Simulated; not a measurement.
Two structures of CH₆AlClN₂, singlet, reached by relaxing down either side of one saddle point (PBE0-D4/def2-TZVP). Energies are electronic, without zero-point energy. Computed with an electronic-structure code (basis: def2-TZVPP and def2-QZVPP); correlated methods freeze the cores. Extrapolation: Hartree–Fock as exp(−7.88 √X), correlation as X^−2.97. First:

Al1  (-0.740, 0.834, 0.522)
N2  (-0.193, -0.834, 0.640)
C3  (0.751, -1.536, -0.201)
N4  (-0.175, 1.950, -0.714)
H5  (0.489, 1.741, -1.440)
Cl6  (-2.135, 1.519, 1.933)
H7  (-0.561, -1.417, 1.376)
H8  (0.300, -2.397, -0.708)
H9  (1.128, -0.871, -0.982)
H10  (1.623, -1.895, 0.359)
H11  (-0.485, 2.905, -0.784)
(Å)

Second:

Al1  (-0.564, 1.282, 0.534)
N2  (-0.379, -0.525, -0.262)
C3  (0.838, -1.294, 0.045)
N4  (-0.543, 2.151, -0.905)
H5  (-0.372, -0.170, -1.223)
Cl6  (-0.625, 0.945, 2.620)
H7  (-1.201, -1.110, -0.152)
H8  (0.899, -2.208, -0.548)
H9  (1.707, -0.673, -0.172)
H10  (0.845, -1.547, 1.105)
H11  (-0.606, 3.149, -1.042)
(Å)

**Question.** Which bonds change from the first to the second?

**Answer.** CH₆AlClN₂ ([CH3][NH][Al]([NH2])[Cl]) → AlNHCl ([NH][Al][Cl]) + CH₅N ([CH3][NH2]) (still joined by a long Al–N bond); bonds formed: N2–H5; bonds broken: N4–H5; bonds weakened to dative contacts: Al1–N2.

**Question.** Give the saddle point's structure and its height above each. (Judge from chemistry; the value comes from the calculation.)

**Answer.** By the calculation: 243.1 kJ/mol above the first and 38.0 kJ/mol above the second (CCSD(T) at an estimated basis limit (MP2 extrapolated from triple and quadruple zeta, plus CCSD(T) − MP2 in triple zeta)).
| atom | x (Å) | y (Å) | z (Å) |
| --- | --- | --- | --- |
| Al1 | -0.6101 | 1.1775 | 0.7387 |
| N2 | -0.3858 | -0.5172 | -0.1337 |
| C3 | 0.8430 | -1.2985 | -0.0350 |
| N4 | -0.4950 | 1.8263 | -0.8243 |
| H5 | -0.3814 | 0.3876 | -0.9581 |
| Cl6 | -0.8028 | 1.3299 | 2.8133 |
| H7 | -1.1943 | -1.1189 | -0.2291 |
| H8 | 0.9226 | -2.0204 | -0.8515 |
| H9 | 1.6986 | -0.6235 | -0.1052 |
| H10 | 0.9111 | -1.8375 | 0.9137 |
| H11 | -0.5059 | 2.6948 | -1.3288 |

No T1 diagnostic of these runs exceeds 0.017.

Labels in which every atom is bracketed show which atoms are joined, not bond orders.

For scale, one of the runs: CCSD(T)/def2-TZVPP, 261 basis functions, launched by `dft run in.yaml --threads 8 --pin off --events-out ev --progress --plain --max-ram 19148MiB`. Time: 55 s of wall clock on 8 CPU threads of an Intel Xeon Platinum 8259CL; the host was shared. Peak host memory: 6.1 GiB.
